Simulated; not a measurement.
`F[SiH2]N[SiH2]Cl` + `[CH3][SnH2][CH2]F` → `[CH3][SnH2][SiH2]F` + `FCN[SiH2]Cl`  (redistribution)

Calculated with an electronic-structure code (gas phase, PBE0-D4/def2-TZVP geometries, no zero-point term in ΔE). CCSD(T)/CBS is the MP2 limit (def2-TZVPP, def2-QZVPP) plus CCSD(T) − MP2 in def2-TZVPP, frozen cores. Functionals use def2-TZVPP. Elements past krypton have def2 core potentials. For Sn outer-core shells are correlated without core-valence functions, which leaves a few kJ/mol of doubt a bond. One conformer a species, not always the lowest.

**Question.** Is it downhill or uphill in electronic energy at CCSD(T)/CBS, and by how much? (Best estimate.)

**Answer.** The program gave: Uphill: ΔE = +66.9 kJ/mol.

**Question.** What do these levels give: PBE0-D4, B2PLYP, HF/def2-QZVPP, MP2/def2-QZVPP, MP2/CBS(def2), CCSD/CBS(def2)? (Estimate.)

**Answer.** The calculation gave: PBE0-D4 49.0, B2PLYP 62.8, HF/def2-QZVPP 65.0, MP2/def2-QZVPP 71.8, MP2/CBS(def2) 71.5, CCSD/CBS(def2) 66.8 kJ/mol.

Largest T1 diagnostic among the species: 0.012.

From PBE to PBE0 (25 % exact exchange), in def2-TZVPP and without D4, ΔE moves by +3.5 kJ/mol.

Wall-clock times of runs on species here (10 to 11 atoms): PBE0-D4/def2-TZVPP single point (4 runs), 1.6 to 3.2 s each; CCSD(T)/def2-TZVPP single point (4 runs), 72 s to 3.8 min each. They ran on 4 threads of various Arm Neoverse and Intel Xeon processors (where recorded). Some hosts were shared with other jobs. The program was a development build.
